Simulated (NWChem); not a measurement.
System: BNH3Cl2F; SMILES of its parts FB(Cl)Cl.N

```xyz
8

B      0.2717    -0.0001     0.1621
F      1.1413    -0.0001     1.2080
Cl    -0.7164    -1.5412     0.0270
Cl    -0.7164     1.5413     0.0271
N      1.2128     0.0000    -1.1739
H      0.6311     0.0301    -2.0130
H      1.7829    -0.8491    -1.2008
H      1.8248     0.8199    -1.1708
```
Atoms are numbered in this order, from 1.

Structure relaxed at the PBE0/def2-SVP level. B3LYP is NWChem's, with the RPA form of VWN correlation.

List the 4 lowest vertical singlet excitations from B3LYP/6-31+G* (spherical d), full TDDFT (NWChem).


```csv
state,energy (eV),oscillator strength,leading excitation (squared amplitude)
S1,5.89,0.005,HOMO → LUMO (1.00)
S2,6.30,0.000,HOMO−1 → LUMO (0.99)
S3,6.59,0.075,HOMO−2 → LUMO (0.98)
S4,6.75,0.045,HOMO−3 → LUMO (0.98)
```
